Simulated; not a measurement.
Mulliken charges of CH4FGaSe (`C[Se][GaH][F]`) from r2SCAN/def2-TZVPP (PBE0-D4/def2-TZVP geometry).

```tsv
atom	x (Å)	y (Å)	z (Å)	charge (e)
C1	0.666	1.215	-0.336	-0.226
Se2	-0.634	0.782	1.071	-0.141
Ga3	-0.931	-1.437	0.570	0.467
F4	0.042	-1.956	-0.808	-0.394
H5	0.238	1.999	-0.956	0.101
H6	0.875	0.332	-0.934	0.110
H7	1.575	1.569	0.146	0.101
H8	-1.831	-2.504	1.245	-0.019
```

Question: By hand: the dipole of these point charges (1 e Å = 4.8032 D).

Answer: Σ q r = (-0.198, 0.159, 0.301) e Å, of length 0.394 e Å = 1.89 D.

Question: How does the dipole of the full density compare? (Best estimate.)

Answer: the program gave: (-0.017, 0.179, 0.090) e Å, 0.97 D; the point charges give 1.95 times that, at 42° from its direction.

Point charges leave out the atoms' own dipoles, such as those of lone pairs, and Mulliken's split depends on the basis, so the two needn't agree.

Wall times of runs on this molecule (8 atoms): PBE0-D4/def2-TZVPP single point, 3.6 s; PBE0-D4/def2-TZVP relaxation, 2 min; PBE0-D4/def2-TZVP vibrational analysis, 2.2 min. They ran on 4 threads (processor not recorded). The program was a development build.
